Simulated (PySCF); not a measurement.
# Finite-field polarisability of B⁺ (boron, charge +1)

[He] 2s2, closed-shell 1S. All numbers are calculated (PySCF 2.14, no relativity, point nucleus, in aug-cc-pwCVDZ (5s4p2d, 27 functions)). Frozen: 1s2. Energy changes in a uniform field (μhartree):

```json
{"axis": "x", "F (au)": "0.0042", "HF": "-100.895", "MP2": "-94.042", "CCSD": "-84.011", "CCSD(T)": "-84.011"}
{"axis": "x", "F (au)": "0.0084", "HF": "-403.633", "MP2": "-376.234", "CCSD": "-336.132", "CCSD(T)": "-336.132"}
```

Derive α along x at CCSD(T) from the two fields.

With ΔE = −αF²/2 − γF⁴/24, α = −(16 ΔE(F) − ΔE(2F))/(6F²) = 9.524 bohr³.

And the mean polarisability at each level?

HF 11.44, MP2 10.66, CCSD 9.524, CCSD(T) 9.524 bohr³.

A double-zeta set is small for polarisabilities.
